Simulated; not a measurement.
**Reading a saddle point**

A first-order saddle point of CH6GaNS, singlet, PBE0-D4/def2-TZVP, with one imaginary mode of 1263i cm⁻¹:

| atom | x (Å) | y (Å) | z (Å) |
| --- | --- | --- | --- |
| Ga1 | -0.5660 | 0.0485 | -0.0271 |
| N2 | 0.7009 | -0.2505 | -1.5171 |
| S3 | -2.1093 | -0.0018 | -1.5023 |
| H4 | -0.6157 | -0.2054 | -2.0589 |
| C5 | -0.0673 | 0.2369 | 1.8453 |
| H6 | 1.3387 | 0.4921 | -1.7819 |
| H7 | 1.2052 | -1.1286 | -1.5753 |
| H8 | 0.3617 | -0.6994 | 2.2086 |
| H9 | -0.9345 | 0.4886 | 2.4556 |
| H10 | 0.6863 | 1.0196 | 1.9532 |

Computed with an electronic-structure code (basis: def2-TZVPP and def2-QZVPP); correlated methods freeze the cores. Filled d shells of the heavier atoms are correlated. The def2 sets are not built for correlating such inner shells, so the correlated values are less sure here. Extrapolation: Hartree–Fock as exp(−7.88 √X), correlation as X^−2.97.

(1) Which contacts change along the imaginary mode, and what lies on either side? (A judgement: the text doesn't fix the answer.)

(2) Which side is lower, and how far does the saddle lie above each? (Judge from chemistry; the value comes from the calculation.)

No T1 diagnostic of these runs exceeds 0.015.

Results:

(1) By the calculation: The step is CH₆GaNS ([CH3][Ga]([NH2])[SH]) → CH₃GaS ([CH3][Ga][S]) + NH₃ (still joined by a long Ga–N bond), with the molecules in contact on both sides. Shortening one way: N2–H4; lengthening the same way: Ga1–N2, S3–H4.
| pair | one side (Å) | saddle (Å) | other side (Å) |
| --- | --- | --- | --- |
| N2–H4 | 3.15 | 1.42 | 1.02 |
| Ga1–N2 | 1.81 | 1.98 | 2.20 |
| S3–H4 | 1.34 | 1.61 | 2.87 |

(2) By the calculation: The side with Ga1–N2, S3–H4 short is lower by 8.16 kcal/mol; the saddle lies 29.06 kcal/mol above it and 20.90 kcal/mol above the other (CCSD(T) at an estimated basis limit (MP2 extrapolated from triple and quadruple zeta, plus CCSD(T) − MP2 in triple zeta); electronic energies).

Labels in which every atom is bracketed show which atoms are joined, not bond orders.

For scale, one of the runs: CCSD(T)/def2-TZVPP, 236 basis functions, launched by `dft run in.yaml --threads 4 --pin off --events-out ev --progress --plain --max-ram 9574MiB`. The run took 3.1 min on 4 CPU threads of an Intel Xeon (shared host), with 4.2 GiB of host memory at its peak.
